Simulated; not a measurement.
All-electron atom: the bismuth ion Bi+ in [Hg] 6p2. Calculated with a radial shooting solver on a logarithmic mesh with Libxc functionals: non-relativistic Kohn-Sham, r2SCAN, spin-polarised, spherical densities, point nucleus; open shells are filled with parallel spins first (spin-orbit coupling, left out, can overturn this in heavy ions); meta-GGA in the generalised Kohn-Sham scheme; relativity is left out, which matters for an element this heavy.

Normalised radial functions P(r) = r R(r), r in bohr:

```
   r/bohr * 6s down (the largest magnitude, 0.738, reaches the edge; | marks zero)
 0.001113                             |*
 0.001521                             |*
 0.002062                             |*
 0.002794                             | *
 0.003787                             | *
 0.005132                             | *
 0.007011                             |  *
 0.009502                             |  *
  0.01288                             |  *
  0.01745                             | *
  0.02365                             *
  0.03206                           * |
  0.04379                         *   |
  0.05935                         *   |
  0.08044                            *|
    0.109                             |   *
   0.1477                             |     *
   0.2018                             | *
   0.2735                      *      |
   0.3707                     *       |
   0.5024                             | *
   0.6809                             |            *
   0.9303                             |        *
    1.261                    *        |
    1.709    *                        |
    2.316  *                          |
    3.138           *                 |
    4.288                      *      |
    5.811                           * |
    7.875                             *
```

6s down: eigenvalue -17.825 eV, 5 radial nodes at r = 0.0232, 0.0862, 0.214, 0.476, 1.10 bohr, <r> = 2.37 bohr, 90 % of the charge inside 3.44 bohr.

The calculation behind this needed 0.25 s of wall time on one thread (processor not recorded).
